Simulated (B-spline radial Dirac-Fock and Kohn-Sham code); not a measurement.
**Magnetic form factor of the 5d shell of Ac¹⁹⁺**

System: actinium as Ac¹⁹⁺, [Xe] 4f14 5d2.

Method: relativistic Hartree-Fock (Dirac-Fock) wave functions, averaged over the configuration. Computed with a radial finite-basis atomic code. ⟨j_K⟩ is the integral of the 5d radial density with the spherical Bessel function j_K(4πsr), s = sin θ/λ.

| s (Å⁻¹) | ⟨j0⟩ | ⟨j2⟩ | ⟨j4⟩ |
| --- | --- | --- | --- |
| 0 | 1.0000 | 0.0000 | 0.0000 |
| 0.05 | 0.9855 | 0.0058 | 0.0000 |
| 0.1 | 0.9431 | 0.0225 | 0.0002 |
| 0.15 | 0.8758 | 0.0485 | 0.0009 |
| 0.2 | 0.7883 | 0.0811 | 0.0026 |
| 0.25 | 0.6865 | 0.1171 | 0.0059 |
| 0.3 | 0.5767 | 0.1532 | 0.0114 |
| 0.35 | 0.4654 | 0.1861 | 0.0192 |
| 0.4 | 0.3582 | 0.2131 | 0.0295 |
| 0.45 | 0.2601 | 0.2324 | 0.0420 |
| 0.5 | 0.1745 | 0.2427 | 0.0561 |
| 0.6 | 0.0481 | 0.2364 | 0.0863 |
| 0.7 | -0.0185 | 0.2008 | 0.1131 |
| 0.8 | -0.0373 | 0.1490 | 0.1302 |
| 0.9 | -0.0261 | 0.0947 | 0.1347 |
| 1 | -0.0020 | 0.0482 | 0.1267 |
| 1.1 | 0.0225 | 0.0150 | 0.1092 |
| 1.2 | 0.0404 | -0.0042 | 0.0864 |
| 1.4 | 0.0508 | -0.0100 | 0.0404 |
| 1.6 | 0.0377 | 0.0045 | 0.0092 |

Radial moments of the shell: ⟨r²⟩ = 0.7911, ⟨r⁴⟩ = 0.8769, ⟨r⁶⟩ = 1.259 in powers of bohr.
